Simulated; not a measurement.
Polarisabilities and homonuclear dispersion coefficients (atomic units). Calculated with a radial shooting solver on a logarithmic mesh with Libxc functionals: scalar-relativistic Kohn-Sham, LB94 model potential, spin-unpolarised, spherical densities, finite nucleus; Fermi nuclear charge, rms radius of each element as measured or else 0.836 A^(1/3) + 0.57 fm. Response by self-consistent Sternheimer equations with the Hartree and adiabatic LDA kernel, the relativistic mass of each level held fixed and spin-orbit coupling left out. For heavy and open-shell atoms this level of theory can miss by tens of per cent. "Uncoupled" leaves out the induced potential. Quadrupole and octupole values are given only where no p, d or f shell is open.

species	configuration	alpha1 (bohr^3)	alpha1, uncoupled	C6	recommended alpha1
Mn2+	[Ar] 3d5	3.796	4.783	11.27	-
Pb	[Hg] 6p2	49.19	73.47	523.5	47 +/- 3
Ni3+	[Ar] 3d7	1.670	2.071	3.977	-
Tl	[Hg] 6p1	46.24	70.55	441.4	50 +/- 2
Si	[Ne] 3s2 3p2	39.33	59.21	313.9	37.3 +/- 0.7
Bi	[Hg] 6p3	46.12	70.80	524.4	48 +/- 4
Md+	[Rn] 5f13 7s1	31.73	54.52	253.3	-
Pr	[Xe] 4f3 6s2	156.4	296.2	2413	216 +/- 20

Recommended values: Schwerdtfeger and Nagle, table of static dipole polarisabilities (2023 update), measured or computed.

Beside tabulated values, note that spin-unpolarised runs miss the spin-polarisation part of the exchange energy of open shells.

Run times: 8 timed runs behind this took 0.23 to 3.3 s of wall time each (median 0.85 s), on one thread (processor not recorded).
